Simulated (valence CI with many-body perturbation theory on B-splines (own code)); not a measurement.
## Forbidden lines of Cn96+

Calculated by relativistic CI+MBPT: six valence electrons over a frozen Dirac-Fock core [Ne], a basis of 9 s, 9 p, 8 d, 6 f, 3 g, 1 h functions for each j, with the one-electron correlation potential Σ1, the two-electron term Σ2, the three-electron term Σ3, Breit, model QED; selected CI, second order for the rest, scaled by the run's own slope (own B-spline code, finite nucleus).

No measured spectrum was set against this ion. As an estimate, large intervals hold to a few tenths of a per cent, small ones and those within an open d or f shell to about a per cent. Among the levels kept, up to 1700 cm⁻¹ of a level comes from second order outside the variational space, and about a tenth of that is noise between levels of different J, which matters for small intervals. The start configuration was taken from a lighter ion of the sequence.

Lines 1 to 20 of 20 in falling wavelength, among levels below 283.44 Ry, chosen from the decays that carry over 1 % of a level's rate. Wavelengths and rates use the calculated energies. Electric multipoles are in the length gauge with retardation, E1 and E2 with the static RPA response of the core. M1 uses the relativistic operator with retardation. Weak lines are less certain than strong ones. Lines between different terms over intervals too small for the method are left out, as are lines whose strength nearly cancels.

Levels are named by their leading jj configuration (3d3/2^4 stands for four electrons in 3d with j = 3/2), which in mixed levels can hold well under half, so a name can repeat and another be missing. Letters in brackets count levels of one name in rising energy.

| λ vac (nm) | Upper | Lower | Type | A (s⁻¹) | Branch % |
| --- | --- | --- | --- | --- | --- |
| 1232 | (3s^2 3p1/2^2 3p3/2 3d3/2) J=0 | (3s^2 3p1/2^2 3p3/2 3d3/2) J=1 | M1 | 1.62e+01 | 95.8 |
| 72.84 | (3s^2 3p1/2^2 3p3/2 3d3/2) J=0 | (3s^2 3p1/2^2 3p3/2 3d3/2) J=2 | E2 | 6.97e-01 | 4.1 |
| 36.07 | (3s^2 3p1/2^2 3p3/2^2) J=0 | (3s^2 3p1/2^2 3p3/2^2) J=2 | E2 | 3.27e+01 | 100.0 |
| 2.346 | (3s^2 3p1/2^2 3p3/2 3d5/2) J=4 | (3s^2 3p1/2^2 3p3/2 3d3/2) J=3 | M1 | 8.27e+08 | 99.7 |
| 0.4246 | (3s^2 3p1/2 3p3/2^2 3d3/2) J=2 [a] | (3s^2 3p1/2^2 3p3/2 3d3/2) J=1 | M1 | 3.00e+10 | 4.2 |
| 0.4244 | (3s^2 3p1/2 3p3/2^2 3d3/2) J=2 [a] | (3s^2 3p1/2^2 3p3/2 3d3/2) J=3 | M1 | 2.57e+10 | 3.6 |
| 0.4243 | (3s^2 3p1/2 3p3/2^3) J=1 | (3s^2 3p1/2^2 3p3/2^2) J=0 | M1 | 6.52e+10 | 22.4 |
| 0.4241 | (3s^2 3p1/2 3p3/2^2 3d3/2) J=0 | (3s^2 3p1/2^2 3p3/2 3d3/2) J=1 | M1 | 1.96e+11 | 77.2 |
| 0.4228 | (3s^2 3p1/2 3p3/2^2 3d3/2) J=3 [a] | (3s^2 3p1/2^2 3p3/2 3d3/2) J=3 | M1 | 1.16e+11 | 5.2 |
| 0.4224 | (3s^2 3p1/2 3p3/2^3) J=2 | (3s^2 3p1/2^2 3p3/2^2) J=0 | E2 | 9.08e+09 | 3.2 |
| 0.4222 | (3s^2 3p1/2 3p3/2^2 3d3/2) J=2 [a] | (3s^2 3p1/2^2 3p3/2 3d3/2) J=2 | M1 | 1.02e+11 | 14.4 |
| 0.4218 | (3s^2 3p1/2 3p3/2^2 3d3/2) J=0 | (3s^2 3p1/2^2 3p3/2 3d3/2) J=2 | E2 | 9.20e+09 | 3.6 |
| 0.4216 | (3s^2 3p1/2 3p3/2^2 3d3/2) J=4 | (3s^2 3p1/2^2 3p3/2 3d3/2) J=3 | M1 | 3.28e+10 | 47.3 |
| 0.4216 | (3s^2 3p1/2 3p3/2^2 3d3/2) J=4 | (3s^2 3p1/2^2 3p3/2 3d3/2) J=3 | E2 | 2.32e+10 | 33.5 |
| 0.4195 | (3s^2 3p1/2 3p3/2^2 3d3/2) J=4 | (3s^2 3p1/2^2 3p3/2 3d3/2) J=2 | E2 | 1.01e+10 | 14.5 |
| 0.4194 | (3s^2 3p1/2 3p3/2^3) J=1 | (3s^2 3p1/2^2 3p3/2^2) J=2 | M1 | 1.68e+11 | 57.5 |
| 0.4194 | (3s^2 3p1/2 3p3/2^3) J=1 | (3s^2 3p1/2^2 3p3/2^2) J=2 | E2 | 2.35e+10 | 8.1 |
| 0.4176 | (3s^2 3p1/2 3p3/2^2 3d3/2) J=2 [b] | (3s^2 3p1/2^2 3p3/2 3d3/2) J=3 | M1 | 9.87e+10 | 1.2 |
| 0.4176 | (3s^2 3p1/2 3p3/2^3) J=2 | (3s^2 3p1/2^2 3p3/2^2) J=2 | M1 | 1.01e+11 | 34.9 |
| 0.4176 | (3s^2 3p1/2 3p3/2^3) J=2 | (3s^2 3p1/2^2 3p3/2^2) J=2 | E2 | 3.31e+10 | 11.5 |

Run time: the run behind this took 5.1 min on one thread of Intel Xeon at 2.3 GHz. The host was shared with other jobs, which can slow a run.
